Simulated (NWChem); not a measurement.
System: BNH₅F; SMILES of its parts BF.N

Here is an NWChem input.

```
start job
memory heap 200 mb stack 900 mb global 1100 mb
geometry units angstroms
  B     -0.413349    -0.298667     0.485599
  H      0.056696    -0.873251     1.415965
  H     -1.575723    -0.455103     0.284108
  F     -0.052608     1.039767     0.459931
  N      0.382582    -0.876026    -0.875237
  H      0.037493    -0.342292    -1.666362
  H      0.224956    -1.868232    -1.002890
  H      1.369934    -0.683600    -0.742498
end
basis spherical
  * library 6-31g*
end
dft
  xc b3lyp
  iterations 150
end
driver
  maxiter 120
end
task dft optimize
task dft freq
```

B3LYP is NWChem's, with the RPA form of VWN correlation.

The level has its own optimisation; frequencies are unscaled.

Task: What results follow from this input? (B3LYP/6-31G* (spherical d).) Quantities: r B–H (Å); r B–F (Å); r B–N (Å); r H–N (Å); highest harmonic frequency (cm⁻¹); lowest (cm⁻¹); zero-point energy (kcal/mol); dipole (D).

Result: 
```json
{
  "r B–H (Å)": "1.215",
  "r B–F (Å)": "1.394",
  "r B–N (Å)": "1.698",
  "r H–N (Å)": "1.021",
  "highest harmonic frequency (cm⁻¹)": "3568",
  "lowest (cm⁻¹)": "182",
  "zero-point energy (kcal/mol)": "40.6",
  "dipole (D)": "5.65"
}
```
